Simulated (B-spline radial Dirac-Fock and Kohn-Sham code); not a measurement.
## Diagram lines of Es⁸⁵⁺

System: Es⁸⁵⁺ in the configuration [Ne] 3s2 3p2.

These are calculated numbers from an atomic code on a B-spline grid; the model is Dirac-Fock energy differences between relaxed states, corrected for Breit and QED terms. A line energy is the difference of two single-hole energies; the list is a selection of electric-dipole transitions between resolved j subshells. Correlation energy is missing from these numbers.

| line | energy (keV) | wavelength (Å) |
| --- | --- | --- |
| K-L3 | 118.493 | 0.10463 |
| K-L2 | 112.878 | 0.10984 |
| L2-M1 | 20.183 | 0.61429 |
| L3-M1 | 14.568 | 0.85108 |
